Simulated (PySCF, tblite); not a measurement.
Isomers of C7H11O (doublet state), one GFN2-xTB conformer each. Single-point energies are computed at B3LYP/pcH-1 (PySCF, gas phase, no added dispersion term), electronic only. GFN2-xTB treats the open shell by occupation alone, and not every SCF solution was tested for stability.

```json
{"SMILES": "[CH2]/C=C/C(=O)CCC", "GFN2-xTB relative energy (kcal/mol)": "0.0"}
{"SMILES": "[CH2]CC[C@@H]1C=CCO1", "GFN2-xTB relative energy (kcal/mol)": "16.8"}
{"SMILES": "COCC12C[C](C1)C2", "GFN2-xTB relative energy (kcal/mol)": "46.3"}
{"SMILES": "CCOC12C[C](C1)C2", "GFN2-xTB relative energy (kcal/mol)": "43.2"}
```

Conformers: `[CH2:1]/[CH:2]=[CH:3]/[C:4](=[O:5])[CH2:6][CH2:7][CH3:8]` (doublet state) with H–C1–C2–C3 180° and 0°, C2–C3–C4–O5 0°, C3–C4–C6–C7 180°, C4–C6–C7–C8 180°; `[CH2:1][CH2:2][CH2:3][C@@H:4]1[CH:5]=[CH:6][CH2:7][O:8]1` (doublet state) with H–C1–C2–C3 32° and -154°, C1–C2–C3–C4 -175°, C2–C3–C4–C5 177°; `[CH3:1][O:2][CH2:3][C:4]12[CH2:5][C:6]([CH2:7]1)[CH2:8]2` (doublet state) with C1–O2–C3–C4 180°, O2–C3–C4–C5 60°; `[CH3:1][CH2:2][O:3][C:4]12[CH2:5][C:6]([CH2:7]1)[CH2:8]2` (doublet state) with C1–C2–O3–C4 180°, C2–O3–C4–C5 180°.

Task: What does B3LYP/pcH-1 give for the same structures?

Result: 
```json
{"SMILES": "[CH2]/C=C/C(=O)CCC", "B3LYP/pcH-1 E (Eh)": "-348.57542", "B3LYP/pcH-1 (kcal/mol)": "0.0", "GFN2-xTB (kcal/mol)": "0.0", "point group": "Cs"}
{"SMILES": "[CH2]CC[C@@H]1C=CCO1", "B3LYP/pcH-1 E (Eh)": "-348.52101", "B3LYP/pcH-1 (kcal/mol)": "34.1", "GFN2-xTB (kcal/mol)": "16.8", "point group": "C1"}
{"SMILES": "CCOC12C[C](C1)C2", "B3LYP/pcH-1 E (Eh)": "-348.44847", "B3LYP/pcH-1 (kcal/mol)": "79.7", "GFN2-xTB (kcal/mol)": "43.2", "point group": "Cs"}
{"SMILES": "COCC12C[C](C1)C2", "B3LYP/pcH-1 E (Eh)": "-348.44210", "B3LYP/pcH-1 (kcal/mol)": "83.7", "GFN2-xTB (kcal/mol)": "46.3", "point group": "Cs"}
```

Both levels put the same isomer lowest; measured from each level's own lowest isomer, the values differ by up to 37.4 kcal/mol (COCC12C[C](C1)C2: 46.3 against 83.7). As drawn, the highest has a four-membered ring and a quaternary carbon, which the lowest lacks. Neighbours under 5.0 kcal/mol apart (CCOC12C[C](C1)C2 and COCC12C[C](C1)C2) can change places with a better method, another conformer or zero-point energy.

Task: What happens when harmonic zero-point energies from GFN2-xTB frequencies are added?

Result: 
```
              SMILES  ZPE (kcal/mol)  electronic (kcal/mol)  with ZPE (kcal/mol)
  [CH2]/C=C/C(=O)CCC            99.4                    0.0                  0.0
[CH2]CC[C@@H]1C=CCO1            99.0                   34.1                 33.8
    CCOC12C[C](C1)C2           101.4                   79.7                 81.7
    COCC12C[C](C1)C2           101.2                   83.7                 85.5
```

The zero-point energies span 2.4 kcal/mol. The order is unchanged.

Wall times with 19 atoms in the input: PySCF (4 runs), 64 s to 1.7 min each. They ran on one thread of various Arm Neoverse and Intel Xeon processors. The hosts were shared, so the times are rough.
